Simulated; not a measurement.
Mean bond length (Å) of eight compounds of closed-shell metals: PBE-D3(BJ) beside B3LYP-D3(BJ), computed with an electronic-structure code for isolated molecules in the bases named; differences from unrounded values. The eight are the first of their class met in an unordered collection, after screening for sound electronic states; none was chosen by its value. Each level has its own optimised geometry.

```json
[
 {"molecule": "CH5AlS2, SMILES [CH3][Al]([SH])[SH]", "basis": "def2-SVP", "B3LYP-D3(BJ)": "1.545", "PBE-D3(BJ)": "1.553", "difference": "0.008"},
 {"molecule": "Al(Me)(NHMe)(OH) (C2H8AlNO), SMILES [OH][Al]([CH3])[NH]C", "basis": "def2-SVP", "B3LYP-D3(BJ)": "1.291", "PBE-D3(BJ)": "1.299", "difference": "0.008"},
 {"molecule": "Ga(OH)3(NH3) (GaH₆NO₃), SMILES N.[OH][Ga]([OH])[OH] (of its parts, which are bonded in the computed structure), neutral, multiplicity 1", "basis": "def2-SVP", "B3LYP-D3(BJ)": "1.350", "PBE-D3(BJ)": "1.360", "difference": "0.009"},
 {"molecule": "Al2(mu-F)2(F)4 (Al2F6), SMILES [F][Al]([F])[F].[F][Al]([F])[F] (of the two monomers; the molecule is their bridged dimer), neutral, multiplicity 1", "basis": "def2-SVP", "B3LYP-D3(BJ)": "1.848", "PBE-D3(BJ)": "1.861", "difference": "0.012"},
 {"molecule": "Al(F)(Br)(OMe) (CH₃AlBrFO), SMILES C[O][Al]([F])[Br]", "basis": "def2-SVP", "B3LYP-D3(BJ)": "1.469", "PBE-D3(BJ)": "1.479", "difference": "0.010"},
 {"molecule": "Mg(SMe)(SeH) (CH₄MgSSe), SMILES C[S][Mg][SeH]", "basis": "def2-SVP", "B3LYP-D3(BJ)": "1.624", "PBE-D3(BJ)": "1.631", "difference": "0.008"},
 {"molecule": "AlFBr₂, SMILES [F][Al]([Br])[Br]", "basis": "def2-SVP", "B3LYP-D3(BJ)": "2.040", "PBE-D3(BJ)": "2.049", "difference": "0.009"},
 {"molecule": "Mg(iPr)(NH2) (C₃H₉MgN), SMILES C[CH](C)[Mg][NH2]", "basis": "def2-SVP", "B3LYP-D3(BJ)": "1.298", "PBE-D3(BJ)": "1.305", "difference": "0.007"}
]
```

PBE-D3(BJ) lies below B3LYP-D3(BJ) in 0 and above it in 8 of the eight; the mean signed difference is 0.009 and the largest 0.012 Å.
